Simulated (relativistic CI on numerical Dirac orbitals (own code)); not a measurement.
Method of calculation: Dirac-Coulomb-Breit CI, KLI orbitals optimised for each configuration, QED by a radiative potential, unscaled Slater integrals (own radial code, finite nucleus).

The strongest absorption lines from the ground level of an ion, among the configurations computed and to levels below about 3080 eV (vacuum wavelength in Å, gf): 5.3202 (0.13), 7.3183 (0.88), 13.216 (2), 28.707 (1.6), 45.290 (0.042).

(1) Which ion is it?
A. Ts81+
B. Db69+
C. Rg75+
D. Db71+

## Answers

(1) B. Db69+ has 36 electrons and the ground level 4s2.4p6 1S_0; the strongest line goes to 4s2.4p5.4d 3D°_1. The pattern of lines fixes the number of electrons, and along that sequence the line energies rise steadily with the charge (about as its square where n changes within one kind of shell, about linearly where n is kept but much faster in heavy ions where fine structure, which grows about as Z⁴, sets the gap, and irregularly where shells cross), which fixes Z. Configurations outside the model, such as inner-shell arrays, can give stronger lines. At this charge energies of transitions that change n are usually good to better than 1 %, and those within a shell (Δn = 0) to a few per cent.

LS names give the leading component of a level, which can be under half, so a name can repeat, a term be missing and a line seem to break the LS rules.

Cost: the run behind this took 1.3 s of wall time on one thread of Arm Neoverse V2. The host was shared with other jobs, which can slow a run.
